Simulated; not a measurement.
Results at the PBE0-D4/def2-TZVP geometry: size of the dipole moment (PBE/def2-TZVPP) 1.18 D; LUMO energy (ωB97M-V/def2-TZVPP) 1.60 eV; LUMO energy (PBE/def2-TZVPP) -1.45 eV.

Each molecule was computed in one conformer, which needn't be the lowest.

(1) Which molecule gave them?
A. `C=C[Si](O)(O)O[SiH3]`
B. `C[Si](F)(Cl)Br`
C. `C[Si](C)(C)N`
D. `F[Si](F)(F)I`

## Answers

(1) A. The others give `C[Si](F)(Cl)Br`: 2.03, 2.15, -0.74; `C[Si](C)(C)N`: 0.74, 2.15, 0.04; `F[Si](F)(F)I`: 1.14, 1.22, -1.66.

Wall times of runs on species here: PBE0-D4/def2-TZVP vibrational analysis (3 runs), 79 s to 2.5 min each. They ran on 2 to 8 threads of Arm Neoverse V2 (where recorded). Some shared hosts; development build.
